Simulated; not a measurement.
## Molecular dynamics of C3H7BOS

Input:

```yaml
crystal:
  periodic: [false, false, false]
  atoms:
    - { symbol: C, position_ang: [-0.63385, -2.500946, -0.289229] }
    - { symbol: C, position_ang: [-0.064983, -1.320511, -0.040377] }
    - { symbol: O, position_ang: [-0.705036, -0.144366, -0.301389] }
    - { symbol: B, position_ang: [-0.202606, 1.110969, -0.07529] }
    - { symbol: C, position_ang: [1.224501, 1.392804, 0.535318] }
    - { symbol: S, position_ang: [-1.27272, 2.514034, -0.519914] }
    - { symbol: H, position_ang: [-1.6388, -2.56636, -0.713086] }
    - { symbol: H, position_ang: [-0.092509, -3.421683, -0.068262] }
    - { symbol: H, position_ang: [0.940988, -1.232407, 0.384977] }
    - { symbol: H, position_ang: [2.017019, 0.957221, -0.099015] }
    - { symbol: H, position_ang: [1.43729, 2.466335, 0.643754] }
    - { symbol: H, position_ang: [1.32742, 0.928485, 1.532167] }
    - { symbol: H, position_ang: [-2.316215, 1.781726, -0.974854] }
basis:
  gaussian: { orbitals: def2-SVP }
hamiltonian:
  xc: b3lyp
md:
  timestep: 0.5
  n_steps: 150
  ensemble: nve
  temperature: 1000.0
  initial_velocities: maxwell_boltzmann
  seed: 813995
scf:
  lower_state_search: "off"
```

Command:

```bash
$ dft run input.yaml --threads 2 --pin off --max-ram 3072MiB --backend cpu --events-out ev --progress --plain --runs-dir out
```

It starts from a relaxed structure.

Output, in part (one step line in 2, the closing report, with atoms numbered from 0):

```
md step     0: t =     0.00 fs  T =  1000.0 K  F+E_penalty+E_count = -16778.46989873 eV  E_kin = 1.421860 eV  conserved = -16777.04803874 eV  (16 SCF iters)
md step     2: t =     1.00 fs  T =   920.6 K  F+E_penalty+E_count = -16778.35464475 eV  E_kin = 1.309026 eV  conserved = -16777.04561834 eV  (21 SCF iters)
md step     4: t =     2.00 fs  T =   753.8 K  F+E_penalty+E_count = -16778.11492441 eV  E_kin = 1.071833 eV  conserved = -16777.04309187 eV  (21 SCF iters)
md step     6: t =     3.00 fs  T =   604.0 K  F+E_penalty+E_count = -16777.90066692 eV  E_kin = 0.858794 eV  conserved = -16777.04187342 eV  (21 SCF iters)
md step     8: t =     4.00 fs  T =   525.4 K  F+E_penalty+E_count = -16777.78908035 eV  E_kin = 0.747027 eV  conserved = -16777.04205292 eV  (22 SCF iters)
md step    10: t =     5.00 fs  T =   511.4 K  F+E_penalty+E_count = -16777.77047753 eV  E_kin = 0.727108 eV  conserved = -16777.04336904 eV  (22 SCF iters)
md step    12: t =     6.00 fs  T =   506.6 K  F+E_penalty+E_count = -16777.76558180 eV  E_kin = 0.720251 eV  conserved = -16777.04533073 eV  (22 SCF iters)
md step    14: t =     7.00 fs  T =   442.2 K  F+E_penalty+E_count = -16777.67413672 eV  E_kin = 0.628813 eV  conserved = -16777.04532369 eV  (22 SCF iters)
md step    16: t =     8.00 fs  T =   346.2 K  F+E_penalty+E_count = -16777.53322904 eV  E_kin = 0.492233 eV  conserved = -16777.04099652 eV  (22 SCF iters)
md step    18: t =     9.00 fs  T =   376.0 K  F+E_penalty+E_count = -16777.57583901 eV  E_kin = 0.534606 eV  conserved = -16777.04123307 eV  (23 SCF iters)
md step    20: t =    10.00 fs  T =   517.7 K  F+E_penalty+E_count = -16777.78279717 eV  E_kin = 0.736166 eV  conserved = -16777.04663074 eV  (23 SCF iters)
md step    22: t =    11.00 fs  T =   575.8 K  F+E_penalty+E_count = -16777.86571621 eV  E_kin = 0.818680 eV  conserved = -16777.04703664 eV  (23 SCF iters)
md step    24: t =    12.00 fs  T =   509.1 K  F+E_penalty+E_count = -16777.76814797 eV  E_kin = 0.723811 eV  conserved = -16777.04433721 eV  (23 SCF iters)
md step    26: t =    13.00 fs  T =   415.9 K  F+E_penalty+E_count = -16777.63345961 eV  E_kin = 0.591335 eV  conserved = -16777.04212458 eV  (22 SCF iters)
md step    28: t =    14.00 fs  T =   389.7 K  F+E_penalty+E_count = -16777.59559610 eV  E_kin = 0.554100 eV  conserved = -16777.04149587 eV  (22 SCF iters)
md step    30: t =    15.00 fs  T =   458.1 K  F+E_penalty+E_count = -16777.69396674 eV  E_kin = 0.651310 eV  conserved = -16777.04265710 eV  (22 SCF iters)
md step    32: t =    16.00 fs  T =   570.2 K  F+E_penalty+E_count = -16777.85616512 eV  E_kin = 0.810697 eV  conserved = -16777.04546833 eV  (22 SCF iters)
md step    34: t =    17.00 fs  T =   612.7 K  F+E_penalty+E_count = -16777.91930815 eV  E_kin = 0.871199 eV  conserved = -16777.04810937 eV  (22 SCF iters)
md step    36: t =    18.00 fs  T =   512.0 K  F+E_penalty+E_count = -16777.77272748 eV  E_kin = 0.728024 eV  conserved = -16777.04470323 eV  (22 SCF iters)
md step    38: t =    19.00 fs  T =   425.1 K  F+E_penalty+E_count = -16777.64380198 eV  E_kin = 0.604454 eV  conserved = -16777.03934784 eV  (23 SCF iters)
md step    40: t =    20.00 fs  T =   526.1 K  F+E_penalty+E_count = -16777.79308140 eV  E_kin = 0.748038 eV  conserved = -16777.04504389 eV  (22 SCF iters)
md step    42: t =    21.00 fs  T =   627.5 K  F+E_penalty+E_count = -16777.94044127 eV  E_kin = 0.892277 eV  conserved = -16777.04816424 eV  (22 SCF iters)
md step    44: t =    22.00 fs  T =   579.5 K  F+E_penalty+E_count = -16777.86943284 eV  E_kin = 0.823903 eV  conserved = -16777.04552985 eV  (22 SCF iters)
md step    46: t =    23.00 fs  T =   455.2 K  F+E_penalty+E_count = -16777.69023108 eV  E_kin = 0.647289 eV  conserved = -16777.04294166 eV  (23 SCF iters)
md step    48: t =    24.00 fs  T =   360.0 K  F+E_penalty+E_count = -16777.55370925 eV  E_kin = 0.511915 eV  conserved = -16777.04179474 eV  (23 SCF iters)
md step    50: t =    25.00 fs  T =   345.6 K  F+E_penalty+E_count = -16777.53335821 eV  E_kin = 0.491373 eV  conserved = -16777.04198561 eV  (23 SCF iters)
md step    52: t =    26.00 fs  T =   403.4 K  F+E_penalty+E_count = -16777.61712212 eV  E_kin = 0.573542 eV  conserved = -16777.04357996 eV  (23 SCF iters)
md step    54: t =    27.00 fs  T =   464.1 K  F+E_penalty+E_count = -16777.70638082 eV  E_kin = 0.659947 eV  conserved = -16777.04643374 eV  (23 SCF iters)
md step    56: t =    28.00 fs  T =   421.6 K  F+E_penalty+E_count = -16777.64710089 eV  E_kin = 0.599446 eV  conserved = -16777.04765478 eV  (23 SCF iters)
md step    58: t =    29.00 fs  T =   269.9 K  F+E_penalty+E_count = -16777.42570218 eV  E_kin = 0.383815 eV  conserved = -16777.04188746 eV  (23 SCF iters)
md step    60: t =    30.00 fs  T =   235.3 K  F+E_penalty+E_count = -16777.37413999 eV  E_kin = 0.334563 eV  conserved = -16777.03957708 eV  (22 SCF iters)
md step    62: t =    31.00 fs  T =   391.7 K  F+E_penalty+E_count = -16777.60339065 eV  E_kin = 0.556973 eV  conserved = -16777.04641765 eV  (22 SCF iters)
md step    64: t =    32.00 fs  T =   500.3 K  F+E_penalty+E_count = -16777.75867905 eV  E_kin = 0.711345 eV  conserved = -16777.04733355 eV  (22 SCF iters)
md step    66: t =    33.00 fs  T =   483.0 K  F+E_penalty+E_count = -16777.73113696 eV  E_kin = 0.686732 eV  conserved = -16777.04440533 eV  (22 SCF iters)
md step    68: t =    34.00 fs  T =   436.3 K  F+E_penalty+E_count = -16777.66267524 eV  E_kin = 0.620346 eV  conserved = -16777.04232933 eV  (21 SCF iters)
md step    70: t =    35.00 fs  T =   447.3 K  F+E_penalty+E_count = -16777.67771650 eV  E_kin = 0.635935 eV  conserved = -16777.04178141 eV  (22 SCF iters)
md step    72: t =    36.00 fs  T =   540.3 K  F+E_penalty+E_count = -16777.81096907 eV  E_kin = 0.768246 eV  conserved = -16777.04272315 eV  (21 SCF iters)
md step    74: t =    37.00 fs  T =   673.3 K  F+E_penalty+E_count = -16778.00248182 eV  E_kin = 0.957294 eV  conserved = -16777.04518760 eV  (21 SCF iters)
md step    76: t =    38.00 fs  T =   742.7 K  F+E_penalty+E_count = -16778.10429875 eV  E_kin = 1.056017 eV  conserved = -16777.04828169 eV  (22 SCF iters)
md step    78: t =    39.00 fs  T =   645.6 K  F+E_penalty+E_count = -16777.96513459 eV  E_kin = 0.918012 eV  conserved = -16777.04712266 eV  (22 SCF iters)
md step    80: t =    40.00 fs  T =   469.7 K  F+E_penalty+E_count = -16777.70781798 eV  E_kin = 0.667892 eV  conserved = -16777.03992593 eV  (23 SCF iters)
md step    82: t =    41.00 fs  T =   467.2 K  F+E_penalty+E_count = -16777.70639058 eV  E_kin = 0.664234 eV  conserved = -16777.04215631 eV  (23 SCF iters)
md step    84: t =    42.00 fs  T =   570.2 K  F+E_penalty+E_count = -16777.85826663 eV  E_kin = 0.810686 eV  conserved = -16777.04758030 eV  (23 SCF iters)
md step    86: t =    43.00 fs  T =   564.8 K  F+E_penalty+E_count = -16777.84925430 eV  E_kin = 0.803080 eV  conserved = -16777.04617477 eV  (23 SCF iters)
md step    88: t =    44.00 fs  T =   464.0 K  F+E_penalty+E_count = -16777.70324024 eV  E_kin = 0.659765 eV  conserved = -16777.04347553 eV  (23 SCF iters)
md step    90: t =    45.00 fs  T =   369.3 K  F+E_penalty+E_count = -16777.56710386 eV  E_kin = 0.525147 eV  conserved = -16777.04195659 eV  (23 SCF iters)
md step    92: t =    46.00 fs  T =   348.2 K  F+E_penalty+E_count = -16777.53658324 eV  E_kin = 0.495049 eV  conserved = -16777.04153396 eV  (23 SCF iters)
md step    94: t =    47.00 fs  T =   417.9 K  F+E_penalty+E_count = -16777.63667653 eV  E_kin = 0.594146 eV  conserved = -16777.04253097 eV  (23 SCF iters)
md step    96: t =    48.00 fs  T =   532.1 K  F+E_penalty+E_count = -16777.80197150 eV  E_kin = 0.756592 eV  conserved = -16777.04537992 eV  (23 SCF iters)
md step    98: t =    49.00 fs  T =   577.0 K  F+E_penalty+E_count = -16777.86856975 eV  E_kin = 0.820346 eV  conserved = -16777.04822361 eV  (22 SCF iters)
md step   100: t =    50.00 fs  T =   473.2 K  F+E_penalty+E_count = -16777.71753267 eV  E_kin = 0.672771 eV  conserved = -16777.04476121 eV  (22 SCF iters)
md step   102: t =    51.00 fs  T =   381.0 K  F+E_penalty+E_count = -16777.58095872 eV  E_kin = 0.541790 eV  conserved = -16777.03916881 eV  (23 SCF iters)
md step   104: t =    52.00 fs  T =   485.4 K  F+E_penalty+E_count = -16777.73475093 eV  E_kin = 0.690185 eV  conserved = -16777.04456640 eV  (23 SCF iters)
md step   106: t =    53.00 fs  T =   611.2 K  F+E_penalty+E_count = -16777.91648029 eV  E_kin = 0.868984 eV  conserved = -16777.04749669 eV  (23 SCF iters)
md step   108: t =    54.00 fs  T =   614.0 K  F+E_penalty+E_count = -16777.91811569 eV  E_kin = 0.872977 eV  conserved = -16777.04513870 eV  (23 SCF iters)
md step   110: t =    55.00 fs  T =   554.7 K  F+E_penalty+E_count = -16777.83188816 eV  E_kin = 0.788773 eV  conserved = -16777.04311537 eV  (23 SCF iters)
md step   112: t =    56.00 fs  T =   514.8 K  F+E_penalty+E_count = -16777.77432206 eV  E_kin = 0.731989 eV  conserved = -16777.04233315 eV  (22 SCF iters)
md step   114: t =    57.00 fs  T =   530.5 K  F+E_penalty+E_count = -16777.79672077 eV  E_kin = 0.754333 eV  conserved = -16777.04238745 eV  (22 SCF iters)
md step   116: t =    58.00 fs  T =   597.8 K  F+E_penalty+E_count = -16777.89368415 eV  E_kin = 0.850037 eV  conserved = -16777.04364761 eV  (23 SCF iters)
md step   118: t =    59.00 fs  T =   660.3 K  F+E_penalty+E_count = -16777.98532410 eV  E_kin = 0.938918 eV  conserved = -16777.04640611 eV  (23 SCF iters)
md step   120: t =    60.00 fs  T =   615.8 K  F+E_penalty+E_count = -16777.92339850 eV  E_kin = 0.875621 eV  conserved = -16777.04777769 eV  (23 SCF iters)
md step   122: t =    61.00 fs  T =   449.6 K  F+E_penalty+E_count = -16777.68171869 eV  E_kin = 0.639209 eV  conserved = -16777.04250979 eV  (22 SCF iters)
md step   124: t =    62.00 fs  T =   367.6 K  F+E_penalty+E_count = -16777.56288212 eV  E_kin = 0.522746 eV  conserved = -16777.04013628 eV  (22 SCF iters)
md step   126: t =    63.00 fs  T =   448.8 K  F+E_penalty+E_count = -16777.68413449 eV  E_kin = 0.638101 eV  conserved = -16777.04603399 eV  (22 SCF iters)
md step   128: t =    64.00 fs  T =   488.6 K  F+E_penalty+E_count = -16777.74153965 eV  E_kin = 0.694751 eV  conserved = -16777.04678895 eV  (22 SCF iters)
md step   130: t =    65.00 fs  T =   419.7 K  F+E_penalty+E_count = -16777.64096877 eV  E_kin = 0.596747 eV  conserved = -16777.04422188 eV  (22 SCF iters)
md step   132: t =    66.00 fs  T =   325.3 K  F+E_penalty+E_count = -16777.50502961 eV  E_kin = 0.462527 eV  conserved = -16777.04250298 eV  (21 SCF iters)
md step   134: t =    67.00 fs  T =   279.3 K  F+E_penalty+E_count = -16777.43896976 eV  E_kin = 0.397164 eV  conserved = -16777.04180579 eV  (22 SCF iters)
md step   136: t =    68.00 fs  T =   314.5 K  F+E_penalty+E_count = -16777.48907594 eV  E_kin = 0.447125 eV  conserved = -16777.04195139 eV  (22 SCF iters)
md step   138: t =    69.00 fs  T =   421.8 K  F+E_penalty+E_count = -16777.64339105 eV  E_kin = 0.599751 eV  conserved = -16777.04363956 eV  (22 SCF iters)
md step   140: t =    70.00 fs  T =   528.4 K  F+E_penalty+E_count = -16777.79818446 eV  E_kin = 0.751249 eV  conserved = -16777.04693521 eV  (22 SCF iters)
md step   142: t =    71.00 fs  T =   518.3 K  F+E_penalty+E_count = -16777.78449715 eV  E_kin = 0.736990 eV  conserved = -16777.04750756 eV  (22 SCF iters)
md step   144: t =    72.00 fs  T =   413.3 K  F+E_penalty+E_count = -16777.62868019 eV  E_kin = 0.587630 eV  conserved = -16777.04104980 eV  (22 SCF iters)
md step   146: t =    73.00 fs  T =   445.4 K  F+E_penalty+E_count = -16777.67475376 eV  E_kin = 0.633305 eV  conserved = -16777.04144912 eV  (22 SCF iters)
md step   148: t =    74.00 fs  T =   602.9 K  F+E_penalty+E_count = -16777.90480217 eV  E_kin = 0.857272 eV  conserved = -16777.04753051 eV  (21 SCF iters)
md step   150: t =    75.00 fs  T =   659.8 K  F+E_penalty+E_count = -16777.98495621 eV  E_kin = 0.938094 eV  conserved = -16777.04686228 eV  (21 SCF iters)
Total energy: -16777.98522159 eV, -616.5795843666 hartree
Atom 0 at    -0.538879    -2.557766    -0.320540 Å, force    -0.244820    -2.558245    -0.419623 eV/Å
Atom 1 at    -0.074559    -1.395063     0.043012 Å, force     2.006974     0.243074     1.347947 eV/Å
Atom 2 at    -0.686972    -0.263491    -0.258654 Å, force    -1.676760     1.562937    -0.760412 eV/Å
Atom 3 at    -0.290626     1.009497    -0.101998 Å, force     0.258523     1.975020    -0.066853 eV/Å
Atom 4 at     1.136936     1.413232     0.460064 Å, force     1.031446    -0.686678     0.973718 eV/Å
Atom 5 at    -1.246475     2.638076    -0.521353 Å, force     0.628505    -1.247618     0.284615 eV/Å
Atom 6 at    -1.426370    -2.720983    -0.914041 Å, force    -0.495753     0.377192    -0.249402 eV/Å
Atom 7 at    -0.031388    -3.498650    -0.067244 Å, force     0.162825     0.378920     0.155033 eV/Å
Atom 8 at     0.857314    -1.298525     0.651810 Å, force    -0.507671    -0.060074    -0.361803 eV/Å
Atom 9 at     1.996012     0.909672    -0.092051 Å, force    -0.815155     0.552846     0.310049 eV/Å
Atom 10 at     1.325894     2.504832     0.522372 Å, force    -0.067604    -0.331171    -0.279667 eV/Å
Atom 11 at     1.272026     1.050286     1.536207 Å, force    -0.274052     0.216507    -0.951092 eV/Å
Atom 12 at    -2.469952     2.322402    -1.001302 Å, force    -0.006458    -0.422710     0.017490 eV/Å
Dipole moment:     0.119575    -0.315773     0.073945 e Å
```

The run went to its last step. The conserved energy stayed within 0.7 meV per atom of its start (net change 0.091 meV per atom), so the integration is sound. Over the second half the temperature averaged 0.50 of the 1000 K drawn at the start: a run that starts near a minimum puts about half its kinetic energy into the potential. A run of 0.075 ps of so small a system gives no equilibrium averages.

The same pairs are bonded in the first frame and the last. Pairs count as bonded within 1.25 times the sum of covalent radii (0.12 Å more for H–H).

Last frame:

```xyz
13
Properties=species:S:1:pos:R:3
C -0.539 -2.558 -0.321
C -0.075 -1.395 0.043
O -0.687 -0.264 -0.259
B -0.291 1.010 -0.102
C 1.137 1.413 0.460
S -1.246 2.638 -0.521
H -1.426 -2.721 -0.914
H -0.031 -3.499 -0.067
H 0.857 -1.298 0.652
H 1.996 0.910 -0.092
H 1.326 2.505 0.522
H 1.272 1.050 1.536
H -2.470 2.322 -1.001
```

The run took 11 min on 2 threads of Arm Neoverse N1 (shared host), peak memory 0.26 GiB.
